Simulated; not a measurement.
Reaction (ligand exchange at a B–C bond): `NCBBr` + HBr → `BrBBr` + CH₃NH₂

Computed with an electronic-structure code on PBE0-D4/def2-TZVP structures; ΔE is electronic, products minus reactants. CCSD(T)/CBS adds triple-zeta CCSD(T) − MP2 to the extrapolated MP2 energy (def2 sets, frozen cores). Functionals use def2-TZVPP. For Br outer-core shells are correlated without core-valence functions, which leaves a few kJ/mol of doubt a bond. Scalar relativity is left out up to krypton. Each species was taken in one conformer, which may not be the lowest.

```tsv
level	ΔE (kJ/mol)
ωB97X-V	-66.1
ωB97M-V	-65.2
SCS-MP2/def2-QZVPP	-75.0
MP2/CBS(def2)	-75.8
```

(1) What does CCSD(T)/CBS give? (Estimate.)

Largest T1 diagnostic among the species: 0.010.

## Answers

(1) The program gave: -70.8 kJ/mol. The listed levels differ from it by 4.7, 5.6, -4.2, -5.0 kJ/mol.

The D4 term adds +3.1 kJ/mol with B3LYP and +1.9 kJ/mol with PBE0; it sums over pairs of atoms, weighted by their polarisabilities, and B3LYP, whose exchange is more repulsive, gets the larger term.

B3LYP here is the variant with VWN-RPA as its local correlation; programs differ in this.

CCSD(T)/CBS has its own doubt, a few kJ/mol and more with outer-core shells, so smaller differences from it don't rank the levels.

Wall-clock times of runs on species here (2 to 9 atoms): PBE0-D4/def2-TZVPP single point (4 runs), 0.5 to 2.3 s each; PBE0-D4/def2-TZVP vibrational analysis (3 runs), 3.5 to 28 s each. They ran on 2 to 4 threads of AMD EPYC 7R13 or Arm Neoverse V1 (where recorded). Some hosts were shared, and the program was a development build.
